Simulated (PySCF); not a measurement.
## Which functional comes closest?

Molecule: CF3CH(OH)CH3, C3H5F3O.

Structure with atom numbers: `[CH3:1][C@H:2]([OH:3])[C:4]([F:5])([F:6])[F:7]`; H(Xn) means a hydrogen on atom n.

Geometry PBE0-D3(BJ)/def2-SVP throughout; GIAO in PySCF, gas phase, one conformer, non-relativistic; equivalent atoms averaged; basis pcSseg-1.

Reference values (measured; G. Saielli, R. Bini, A. Bagno, Computational 19F NMR. 2. Organic compounds, RSC Adv. 2014, ESI (exp. from Berger-Braun-Kalinowski 1994 and Everett 1995)): δ(F5/F6/F7) = -82.4 ppm vs CFCl3. Computed shifts are taken against CFCl3, calculated as an isolated molecule at each level.

How do the functionals HF, LDA, PBE, BLYP, KT3, PBE0, B97-2, wB97X-D perform against the reference? Times are CPU seconds on shared hosts with different chips, so compare them loosely; the GGAs took longer than the global hybrids here, which isn't the general rule, and the cause wasn't traced.

Results:


```tsv
functional	kind	F5/F6/F7	abs. error F	core-s
HF	Hartree–Fock	-67.0	15.4	5.5
LDA	LDA	-117.6	35.2	15
PBE	GGA	-116.6	34.2	20
BLYP	GGA	-115.5	33.1	19
KT3	GGA	-118.1	35.7	20
PBE0	global hybrid	-99.3	16.9	9.5
B97-2	global hybrid	-99.6	17.2	12
wB97X-D	range-separated hybrid	-91.7	9.3	16
```

For 19F the closest is wB97X-D (9.3 ppm) and the furthest KT3 (35.7 ppm). One molecule is a small sample, and vibrational and solvent effects are absent from the calculation.
